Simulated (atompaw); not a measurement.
Building the PAW (atompaw) potential for Mn (PBE, scalar-relativistic).

| Property | Result |
| --- | --- |
| Element | Mn (Z = 25) |
| Generator | atompaw 4.2.0.5 |
| Type | PAW |
| Functional | PBE |
| Relativity | scalar-relativistic |
| Frozen core | [Ar] |
| Valence charge | 7 |
| Reference configuration | 3d5 4s1 4p0 (charge +1) |
| Partial waves | 4s (bound): rc 1.95 bohr; 4s channel at 1.65 Ry: rc 1.95 bohr; 4p (bound, empty): rc 3.00 bohr; 4p channel at 1.2 Ry: rc 3.00 bohr; 3d (bound): rc 1.15 bohr; 3d channel at -0.65 Ry: rc 1.15 bohr |
| Local potential | bessel scheme, radius 2.30 bohr |
| Core correction | smooth core density matched at 2.40 bohr |
| Augmentation charge | sinc compensation charge, radius 2.70 bohr; PAW radius 3.00 bohr; waves and projectors: custom rrkj vanderbiltortho |

Calculated quality:

```json
{
  "Cutoffs needed": "80 Ry and 140 Ry (the cutoffs (Ry, on a coarse ladder) from which the occupation-weighted sum of valence levels, in a spherical-Bessel basis at the reference potential, stays within 10 and 1 mRy of its value at 400 Ry)",
  "Ghost test": "ghost state, extra bound levels that the all-electron valence spectrum of the same l lacks: s at -83.2 eV; a true bound ghost makes a file unfit for plane-wave use (spherical-Bessel basis up to 400 Ry, 20 bohr box)",
  "Lowest eigenvalue of the overlap operator": "0.64 (p channel)",
  "Overlap eigenvalues printed by atompaw (projector basis)": "0.0203, 0.819, 1.27, 13.2, 227, 2.55e+05",
  "Share of each valence orbital outside the PAW sphere": "4s 37 %, 4p 62 %, 3d 2 %"
}
```

Generation and tests took about 2.6 s on one core of a shared server CPU.
